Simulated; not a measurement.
One change: `[F][GeH2][SiH2]Cl` becomes `C[SiH2][GeH2][F]`.

PBE0-D4/def2-TZVP geometries, multiplicity 1. Each molecule was computed in one conformer, which needn't be the lowest.

Scalar relativity is left out up to krypton.

| property | `[F][GeH2][SiH2]Cl` |
| --- | --- |
| HOMO–LUMO gap (B3LYP/def2-TZVPP) / eV | 6.98 |
| HOMO energy (PBE0/def2-TZVPP) / eV | -8.32 |
| LUMO energy (B3LYP/def2-TZVPP) / eV | -1.14 |
| size of the dipole moment (ωB97M-V/def2-TZVPP) / D | 2.48 |
| HOMO energy (B3LYP/def2-TZVPP) / eV | -8.12 |
| HOMO–LUMO gap (PBE/def2-TZVPP) / eV | 5.30 |

Question: What does the change do to each property? (Best estimate.)

Answer: the program gave:
| property | `C[SiH2][GeH2][F]` | shift |
| --- | --- | --- |
| HOMO–LUMO gap (B3LYP/def2-TZVPP) / eV | 7.18 | 0.20 |
| HOMO energy (PBE0/def2-TZVPP) / eV | -8.11 | 0.21 |
| LUMO energy (B3LYP/def2-TZVPP) / eV | -0.74 | 0.40 |
| size of the dipole moment (ωB97M-V/def2-TZVPP) / D | 2.29 | -0.19 |
| HOMO energy (B3LYP/def2-TZVPP) / eV | -7.92 | 0.20 |
| HOMO–LUMO gap (PBE/def2-TZVPP) / eV | 5.54 | 0.24 |

With PBE0 the HOMO rises by 0.21 eV and the LUMO rises by 0.42 eV, so the gap widens by about 0.21 eV. PBE moves the HOMO by 0.19 eV and ωB97M-V by 0.20 eV. The zero-point energy changes by 91.7 kJ/mol with +9 modes. Dipoles are sizes alone; their direction can turn.

B3LYP here is the variant with VWN-RPA as its local correlation; programs differ in this.

Positive LUMOs are unbound, so they and the gaps depend on the basis.

Wall-clock times of runs on species here (8 to 11 atoms): PBE0-D4/def2-TZVPP single point (2 runs), 2.5 to 2.8 s each; B97M-V/def2-TZVPP single point (2 runs), 4.2 to 10 s each; wB97M-V/def2-TZVPP single point (2 runs), 10 to 11 s each; PBE0-D4/def2-TZVP relaxation (2 runs), 24 to 41 s each; PBE0-D4/def2-TZVP vibrational analysis (2 runs), 72 s to 2.4 min each. They ran on 4 threads of Arm Neoverse V2 (where recorded). Some hosts were shared with other jobs. The program was a development build.
